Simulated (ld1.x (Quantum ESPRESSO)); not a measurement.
**Pseudopotential generation for protactinium (Pa): ultrasoft, LDA (PZ), scalar-relativistic.**

```
Element                 : protactinium
Generator               : ld1.x (Quantum ESPRESSO) 7.5
Type                    : ultrasoft
Functional              : LDA (PZ)
Relativity              : scalar-relativistic
Frozen core             : [Xe] 4f14 5d10
Valence charge          : 13
Reference configuration : 5f2 6s2 6p6 6d1 7s2 7p0
Partial waves           : 6s (bound): rcut 1.90, rcutus 2.15 bohr; 7s (bound): rcut 1.90, rcutus 2.15 bohr; 6p (bound): rcut 2.40, rcutus 3.00 bohr; 7p (bound, empty): rcut 2.40, rcutus 3.00 bohr; 6d (bound): rcut 2.70, rcutus 3.60 bohr; 6d channel at 4.4 Ry: rcut 2.70, rcutus 3.60 bohr; 5f (bound): rcut 1.05, rcutus 1.20 bohr; 5f channel at 0.35 Ry: rcut 1.05, rcutus 1.20 bohr
Local potential         : all-electron potential smoothed inside 3.15 bohr (lloc = -1)
Core correction         : none
Augmentation charge     : PSQ, radius 0.75 bohr
```

All-electron outer shells of the reference configuration (LDA (PZ), scalar-relativistic, ld1.x):

```csv
shell,level (eV),outermost node (bohr),outermost maximum (bohr)
5p,-196.88,0.41,0.71
5d,-93.14,0.43,0.82
6s,-45.90,0.80,1.39
6p,-22.53,0.91,1.65
7s,-4.33,1.79,3.54
6d,-2.51,1.10,2.49
5f,-2.50,0.45,1.11
7p,-1.24,2.27,5.02
```

Task: Does this generation succeed?

Result: No. ld1.x (Quantum ESPRESSO) 7.5 stopped with "find_q: too many iterations": no Bessel wave vectors were found that match the logarithmic derivative at the chosen radius.

Time and hardware: the run behind this lasted 0.23 s of wall time on one thread (processor not recorded).
